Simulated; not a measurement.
Reaction (substitution at a C–Te bond): `[GeH3][O]C[TeH]` + NH₃ → `NC[O][GeH3]` + H₂Te

Computed with an electronic-structure code on PBE0-D4/def2-TZVP structures; ΔE is electronic, products minus reactants. CBS: MP2 limit from def2 TZ/QZ plus the TZ coupled-cluster correction, frozen cores. This one scheme is used for every species. Functionals use def2-TZVPP. B3LYP here is the variant with VWN-RPA as its local correlation; programs differ in this. def2 core potentials past Kr. For Ge, Te outer-core shells are correlated without core-valence functions, which leaves a few kJ/mol of doubt a bond. Scalar relativity is left out up to krypton. Each species was taken in one conformer, which may not be the lowest.

`[GeH3][O]C[TeH]`:

Z-matrix (Å, degrees):
```
Ge
O 1 1.791
H 1 1.540 2 108.4
H 1 1.529 2 104.5 3 -120.2
H 1 1.540 2 108.5 3 119.6
C 2 1.390 1 117.9 3 -59.5
Te 6 2.154 2 111.5 1 179.0
H 6 1.095 2 113.0 1 59.6
H 6 1.097 2 112.9 1 -64.2
H 7 1.658 6 93.1 2 -77.0
```

NH₃:

```xyz
4

N     0.074    0.205   -0.179
H    -0.881    0.311    0.138
H     0.146   -0.711   -0.605
H     0.661    0.195    0.646
```

`NC[O][GeH3]`:

```xyz
11

N    -0.452    2.082   -0.321
C     0.064    0.770   -0.500
O    -0.307   -0.100    0.561
Ge    0.248   -1.792    0.509
H    -0.110    2.486    0.542
H    -1.463    2.065   -0.276
H     1.158    0.833   -0.565
H    -0.312    0.376   -1.454
H     1.790   -1.819    0.494
H    -0.296   -2.465   -0.767
H    -0.319   -2.434    1.777
```

H₂Te:

Z-matrix (Å, degrees):
```
Te
H 1 1.656
H 1 1.656 2 90.4
```

```json
{"level": "r2SCAN-D4", "ΔE (kJ/mol)": "0.4", "difference from CCSD(T)/CBS": "-9.3"}
{"level": "PBE0-D4", "ΔE (kJ/mol)": "0.3", "difference from CCSD(T)/CBS": "-9.4"}
{"level": "ωB97M-V", "ΔE (kJ/mol)": "-1.7", "difference from CCSD(T)/CBS": "-11.4"}
{"level": "PBE", "ΔE (kJ/mol)": "1.1", "difference from CCSD(T)/CBS": "-8.6"}
{"level": "r2SCAN", "ΔE (kJ/mol)": "-0.3", "difference from CCSD(T)/CBS": "-10.0"}
{"level": "PBE0", "ΔE (kJ/mol)": "-2.7", "difference from CCSD(T)/CBS": "-12.4"}
{"level": "B3LYP", "ΔE (kJ/mol)": "-2.2", "difference from CCSD(T)/CBS": "-11.9"}
{"level": "SCS-MP2/def2-TZVPP", "ΔE (kJ/mol)": "4.5", "difference from CCSD(T)/CBS": "-5.2"}
{"level": "HF/CBS(def2)", "ΔE (kJ/mol)": "-13.7", "difference from CCSD(T)/CBS": "-23.4"}
{"level": "CCSD/CBS(def2)", "ΔE (kJ/mol)": "6.4", "difference from CCSD(T)/CBS": "-3.3"}
{"level": "CCSD(T)/CBS", "ΔE (kJ/mol)": "9.7", "difference from CCSD(T)/CBS": "0"}
```

Largest T1 diagnostic among the species: 0.012.

In def2-TZVPP, CCSD(T) changes the Hartree–Fock value by +16.7 kJ/mol (the triples alone add +3.3 kJ/mol) and MP2 changes it by +24.4 kJ/mol. From PBE to PBE0 (25 % exact exchange), in def2-TZVPP and without D4, ΔE moves by −3.8 kJ/mol.

CCSD(T)/CBS has its own doubt, a few kJ/mol and more with outer-core shells, so smaller differences from it don't rank the levels.

Wall-clock times of runs on species here (3 to 11 atoms): B97M-V/def2-TZVPP single point (2 runs), 0.9 to 1.2 s each on 2 threads; PBE0-D4/def2-TZVPP single point (4 runs), 0.25 to 2.9 s each on 2 to 4 threads; r2SCAN-D4/def2-TZVPP single point (4 runs), 0.6 to 3.8 s each on 2 to 4 threads; wB97M-V/def2-TZVPP single point (4 runs), 0.95 to 9.5 s each on 2 to 4 threads; PBE0-D4/def2-TZVP relaxation (4 runs), 1.4 to 33 s each on 2 to 4 threads; CCSD(T)/def2-TZVPP single point (4 runs), 0.75 s to 2.2 min each on 2 to 4 threads. They ran on various AMD EPYC, Arm Neoverse and Intel Xeon processors (where recorded). Some hosts were shared, and the program was a development build.
